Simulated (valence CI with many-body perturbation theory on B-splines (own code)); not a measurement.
**E1 line list for Ac IX**

Method: valence CI with perturbative core correlation (CI+MBPT): three valence electrons over a frozen Dirac-Fock core [Xe] 4f14 5d10, a basis of 8 s, 8 p, 9 d, 9 f, 6 g, 3 h, 2 i functions for each j, with the one-electron correlation potential Σ1, the two-electron term Σ2, the three-electron term Σ3, Breit, model QED; selected CI, second order for the rest, scaled by the run's own slope (own B-spline code, finite nucleus).

No measured spectrum was set against this ion. As an estimate, levels hold to about 250 cm⁻¹ or 0.2 % of their energy and the worst to 1 %, as in measured heavy ions of charge 2 to 7; those with d or f electrons hold less well. Core correlation moves these levels by up to 16000 cm⁻¹, and in measured spectra 5 to 20 % of such shifts remained as error; rates that hang on mixing are uncertain with them. The list stops below the first excitations out of the core.

Lines 1 to 50 of 202 in falling wavelength, among levels below 428590 cm⁻¹, chosen from the strongest by gf and those to the six lowest levels. Wavelengths and rates use the calculated energies, so an error of 600 cm⁻¹ moves a line at 22180 Å by 13 % and its rate by three times that or more. Electric multipoles are in the length gauge, E1 and E2 with the static RPA response of the core. Weak lines are less certain than strong ones. Lines between different terms over intervals too small for the method are left out, as are lines whose strength nearly cancels. The highest levels of a list are the least certain.

Levels are named by their leading jj configuration (3d3/2^4 stands for four electrons in 3d with j = 3/2), which in mixed levels can hold well under half, so a name can repeat and another be missing. Letters in brackets count levels of one name in rising energy.

```tsv
λ vac (Å)	Upper	Lower	A (s⁻¹)	S (a.u.)
22180	(5f7/2 6s 6p3/2) J=7/2 [b]	(6s 6p1/2 6d3/2) J=5/2	1.12e+02	4.83e-03
21760	(6s 6p1/2 6d3/2) J=3/2 [b]	(5f5/2 6s 6p3/2) J=3/2 [b]	1.73e+02	3.53e-03
16960	(6s 6p1/2 6d5/2) J=5/2	(5f7/2 6s 6p3/2) J=7/2 [b]	1.33e+03	1.92e-02
15250	(6s 6p1/2 6d3/2) J=1/2	(5f5/2 6s 6p3/2) J=3/2 [b]	2.58e+03	9.03e-03
11080	(6s 6p1/2 6d5/2) J=5/2	(5f5/2 6s 6p3/2) J=7/2 [b]	3.17e+02	1.28e-03
10640	(6p1/2^2 6p3/2) J=3/2	(6s^2 7s) J=1/2	6.43e+02	1.53e-03
10430	(6s 6p1/2 6d5/2) J=5/2	(5f5/2 6s 6p3/2) J=5/2 [b]	2.84e+03	9.57e-03
9377	(6s 6p1/2 6p3/2) J=3/2 [a]	(5f5/2 6s^2) J=5/2	6.93e+03	1.13e-02
8632	(6s^2 7p1/2) J=1/2	(5f7/2 6s 6p3/2) J=3/2	6.65e+04	4.22e-02
7654	(6s 6p1/2 6d3/2) J=3/2 [b]	(5f5/2 6s 6p3/2) J=5/2 [b]	4.43e+03	3.92e-03
7560	(6s 6p1/2 6d5/2) J=5/2	(5f7/2 6s 6p3/2) J=3/2	6.82e+03	8.73e-03
7165	(6s 6p1/2 6d3/2) J=3/2 [a]	(5f5/2 6s 6p3/2) J=1/2	5.50e+03	4.00e-03
6947	(5f5/2 6s 6p3/2) J=5/2 [a]	(6p1/2^2 6p3/2) J=3/2	8.34e+02	8.28e-04
6266	(6s 6p1/2 6d3/2) J=5/2	(5f7/2 6s 6p3/2) J=5/2 [a]	4.32e+03	3.15e-03
6249	(6s 6p1/2 6d3/2) J=3/2 [a]	(5f5/2 6s 6p3/2) J=3/2 [a]	1.18e+03	5.70e-04
5985	(6s 6p1/2 6d3/2) J=3/2 [b]	(5f7/2 6s 6p3/2) J=3/2	5.35e+03	2.26e-03
5357	(6s 6p1/2 6d3/2) J=1/2	(5f7/2 6s 6p3/2) J=3/2	8.63e+04	1.31e-02
5258	(6s 6p1/2 6p3/2) J=5/2	(5f7/2 6s^2) J=7/2	3.29e+05	1.42e-01
5147	(6s 6p1/2 6d3/2) J=3/2 [a]	(5f5/2 6s 6p3/2) J=5/2 [a]	1.97e+04	5.31e-03
5082	(6s 6p1/2 6d3/2) J=5/2	(5f7/2 6s 6p3/2) J=7/2 [a]	1.01e+04	3.94e-03
4857	(5f7/2 6s 6p3/2) J=5/2 [b]	(6s 6p1/2 6d3/2) J=3/2 [a]	1.88e+03	6.37e-04
4333	(6s 6p1/2 6d3/2) J=5/2	(5f5/2 6s 6p3/2) J=3/2 [a]	1.28e+04	3.08e-03
4265	(6s 6p1/2 6p3/2) J=5/2	(5f5/2 6s^2) J=5/2	4.68e+04	1.08e-02
4009	(5f7/2 6s 6p3/2) J=5/2 [a]	(6p1/2^2 6p3/2) J=3/2	2.14e+04	4.07e-03
3793	(6s 6p1/2 6d5/2) J=5/2	(5f7/2 6s 6p3/2) J=5/2 [a]	2.10e+05	3.39e-02
3773	(6s 6p1/2 6d3/2) J=5/2	(5f5/2 6s 6p3/2) J=5/2 [a]	2.72e+03	4.33e-04
3456	(6s 6p1/2 6d3/2) J=5/2	(5f5/2 6s 6p3/2) J=7/2 [a]	4.28e+04	5.24e-03
3350	(6s 6p1/2 6d3/2) J=3/2 [b]	(5f7/2 6s 6p3/2) J=5/2 [a]	8.48e+04	6.30e-03
3324	(6s 6p1/2 6d5/2) J=5/2	(5f7/2 6s 6p3/2) J=7/2 [a]	8.30e+04	9.03e-03
3140	(6s^2 7p1/2) J=1/2	(5f5/2 6s 6p3/2) J=3/2 [a]	1.52e+04	4.65e-04
2986	(6s 6p1/2 6d5/2) J=5/2	(5f5/2 6s 6p3/2) J=3/2 [a]	3.50e+03	2.76e-04
2709	(6s 6p1/2 6d5/2) J=5/2	(5f5/2 6s 6p3/2) J=5/2 [a]	3.57e+05	2.10e-02
2705	(6s 6p1/2 6d3/2) J=3/2 [b]	(5f5/2 6s 6p3/2) J=3/2 [a]	3.77e+04	1.47e-03
2658	(6p1/2^2 6p3/2) J=3/2	(5f7/2 6s 6p1/2) J=5/2 [b]	1.02e+07	3.77e-01
2626	(5f7/2 6s 6p3/2) J=3/2	(6p1/2^2 6p3/2) J=3/2	1.41e+04	5.02e-04
2569	(6s 6p1/2 6d3/2) J=1/2	(5f5/2 6s 6p3/2) J=3/2 [a]	5.10e+05	8.53e-03
2542	(6s 6p1/2 6d5/2) J=5/2	(5f5/2 6s 6p3/2) J=7/2 [a]	1.00e+06	4.88e-02
2479	(6s 6p1/2 6p3/2) J=3/2 [b]	(5f5/2 6s^2) J=5/2	7.71e+06	2.32e-01
2476	(6s 6p1/2 6d3/2) J=3/2 [b]	(5f5/2 6s 6p3/2) J=5/2 [a]	5.55e+04	1.66e-03
2314	(6s 6p1/2 6d3/2) J=3/2 [a]	(6s^2 7s) J=1/2	2.81e+04	6.87e-04
2076	(6p1/2^2 6p3/2) J=3/2	(5f7/2 6s 6p1/2) J=5/2 [a]	4.27e+05	7.55e-03
1838	(5f7/2 6s 6p3/2) J=5/2 [b]	(6p1/2^2 6p3/2) J=3/2	1.47e+05	2.70e-03
1693	(6s^2 7p1/2) J=1/2	(6s^2 7s) J=1/2	6.93e+08	3.32e+00
1677	(6p1/2^2 6p3/2) J=3/2	(6s 6p3/2^2) J=3/2	2.32e+06	2.16e-02
1663	(6p1/2^2 6p3/2) J=3/2	(6s 6p3/2^2) J=1/2	5.97e+05	5.42e-03
1578	(6p1/2^2 6p3/2) J=3/2	(5f5/2 6s 6p1/2) J=5/2	6.62e+06	5.14e-02
1558	(6s 6p1/2 6d3/2) J=3/2 [b]	(6s^2 7s) J=1/2	1.21e+06	9.06e-03
1551	(6s 6p1/2^2) J=1/2	(6s^2 6p3/2) J=3/2	3.48e+06	1.28e-02
1512	(6s 6p1/2 6d3/2) J=1/2	(6s^2 7s) J=1/2	1.29e+08	4.41e-01
1406	(6p1/2^2 6p3/2) J=3/2	(6s^2 6d5/2) J=5/2	3.22e+05	1.77e-03
```

Cost: the calculation behind this took 2.7 min of wall time on one thread of Intel Xeon at 2.3 GHz. The host was shared, so the time is rough.
